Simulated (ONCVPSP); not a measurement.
# caesium (Cs): ONCV pseudisation with PBEsol, scalar-relativistic reference atom.

ONCVPSP 4.0.1 input, shortened (lines: element, Z, core and valence counts, functional; n l f; lmax; l rc ep ncon nbas qcut; lloc lpopt rc5 dvloc0; l nproj debl; icmod fcfact rcfact), PBEsol, scalar-relativistic:

```
  Cs 55.00    9    3  -116133      upf
    1    0    2.00
    2    0    2.00
    2    1    6.00
    3    0    2.00
    3    1    6.00
    3    2   10.00
    4    0    2.00
    4    1    6.00
    4    2   10.00
    5    0    2.00
    5    1    6.00
    6    0    1.00
    2
    0    3.35    0.00    5    9    3.10
    1    2.20    0.00    4    7    4.50
    2    3.40    0.05    3    7    2.60
    4    1    2.10    0.00
    0    2    3.10
    1    2    1.20
    2    2    2.70
    3    4.25    1.60
```

All-electron outer shells of the reference configuration (PBEsol, scalar-relativistic, ld1.x):

```csv
shell,level (eV),outermost node (bohr),outermost maximum (bohr)
5s,-26.79,0.82,1.54
5p,-13.55,0.89,1.79
6s,-2.08,2.11,4.80
```

(1) Estimate the cutoffs (Ha) at which the residual kinetic energy of the hardest occupied pseudo-wave falls to 1 and 0.1 mHa per electron.

(2) What does a ghost test show?

(3) Which valence shell sets the plane-wave cutoff?

(4) Tests: 5s2 5p6 6s0; 5s2 5p6 6s0.5; 5s2 5p6 6s0 6p1; 5s1 5p6 6s1. Which has the largest error in its energy relative to the reference configuration, and how large is it?

Results:

(1) 8.6 Ha and 18 Ha.

(2) No bound ghost flagged; no localised positive-energy state flagged.

(3) 5p: 9 Ha for 1 mHa per electron, against 2 Ha for 5s.

(4) 5s1 5p6 6s1, with -307 meV (all-electron minus pseudo) on +31.74 eV.

Cost: the ONCVPSP run behind this needed 4.8 s of wall time on one thread (processor not recorded).
